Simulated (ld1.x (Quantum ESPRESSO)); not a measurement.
How hard is this americium TM potential?

americium (Am), norm-conserving Troullier–Martins (Kleinman–Bylander form), made with ld1.x (Quantum ESPRESSO) 7.5 (LDA (PZ), fully relativistic). Core [Xe] 4f14 5d10 5f6, reference 6s2 6p6 6d1 7s1.75 7p0.25. Waves: 6p (bound): rc 2.75 bohr; 6d (bound): rc 2.25 bohr; 6s (bound): rc 1.90 bohr. Local part: the s channel. Core correction: Bessel-smoothed model core inside 1.55 bohr.

Open shells are filled in proportion to 2j + 1 (rel_dist='average').

Occupied shells without a wave of their own: 7p, 7s. They enter only through the test configuration that unscreens the potential, and ld1.x also counts them in the model core charge.

The pseudo-atom Hamiltonian at the reference potential is diagonalised in spherical Bessel functions j_l(qr) that vanish at 20 bohr, with q² up to the cutoff. All-electron valence levels (Ry): 6p1/2 -2.5266, 7p1/2 -0.1420, 6p3/2 -1.7048, 7p3/2 -0.0914, 6d3/2 -0.2164, 6d5/2 -0.1739, 6s -3.9927, 7s -0.3592.

Question: How do the lowest levels (Ry) of each channel move with the cutoff, and are there ghosts?

Answer:

| cutoff (Ry) | p1/2 #1 | p1/2 #2 | p1/2 #3 | p3/2 #1 | p3/2 #2 | d3/2 #1 | d5/2 #1 | d5/2 #2 | s #1 | s #2 | f #1 | f #2 | Σ f·Δε (mRy) |
| --- | --- | --- | --- | --- | --- | --- | --- | --- | --- | --- | --- | --- | --- |
| 8 | -2.4897 | -0.1322 | 0.0303 | -1.6933 | -0.0920 | -0.2038 | -0.1672 | 0.0409 | -3.7166 | -0.3723 | 0.0854 | 0.1928 | 731.4 |
| 12 | -2.5275 | -0.1998 | 0.0124 | -1.7034 | -0.0947 | -0.2150 | -0.1728 | 0.0404 | -3.8568 | -0.3781 | 0.0853 | 0.1924 | 323.8 |
| 21 | -19.8345 | -2.5262 | -0.1392 | -1.7047 | -0.0948 | -0.2156 | -0.1733 | 0.0403 | -3.9747 | -0.3973 | 0.0853 | 0.1922 | 43.7 |
| 30 | -32.8399 | -2.5266 | -0.1430 | -1.7047 | -0.0949 | -0.2159 | -0.1735 | 0.0403 | -3.9773 | -0.3993 | 0.0853 | 0.1922 | 33.4 |
| 40 | -33.5244 | -2.5266 | -0.1432 | -1.7048 | -0.0949 | -0.2159 | -0.1735 | 0.0403 | -3.9890 | -0.3997 | 0.0853 | 0.1921 | 9.1 |
| 50 | -34.5978 | -2.5266 | -0.1433 | -1.7048 | -0.0949 | -0.2160 | -0.1735 | 0.0403 | -3.9920 | -0.4004 | 0.0853 | 0.1921 | 1.8 |
| 70 | -35.5741 | -2.5266 | -0.1435 | -1.7048 | -0.0949 | -0.2160 | -0.1735 | 0.0403 | -3.9924 | -0.4006 | 0.0853 | 0.1921 | 0.7 |
| 90 | -35.6198 | -2.5266 | -0.1435 | -1.7048 | -0.0949 | -0.2160 | -0.1735 | 0.0403 | -3.9927 | -0.4006 | 0.0853 | 0.1921 | 0.1 |
| 400 | -35.6532 | -2.5266 | -0.1435 | -1.7048 | -0.0949 | -0.2160 | -0.1735 | 0.0403 | -3.9927 | -0.4006 | 0.0853 | 0.1921 | 0.0 |

Result: ghost state, extra bound levels that the all-electron valence spectrum of the same l lacks: p1/2 at -485.1 eV (a true bound ghost makes a file unfit for plane-wave use); 10 mRy is reached at 40 Ry and 1 mRy at 70 Ry.

Note: ghost state, extra bound levels that the all-electron valence spectrum of the same l lacks: p1/2 at -485.1 eV. A true bound ghost makes a file unfit for plane-wave use. The potential misses its own reference levels by up to 0.6 eV. ld1.x takes every shell without a wave as core, so the model core holds the 7p, 7s electrons as well and exchange and correlation see them twice. This cancels in the reference configuration, but the file is broken for other ones, and its errors say nothing about a proper core correction. Its largest configuration-test error is -3340 meV.

Run time: the run behind this needed 4.5 s (wall time) on one thread (processor not recorded).
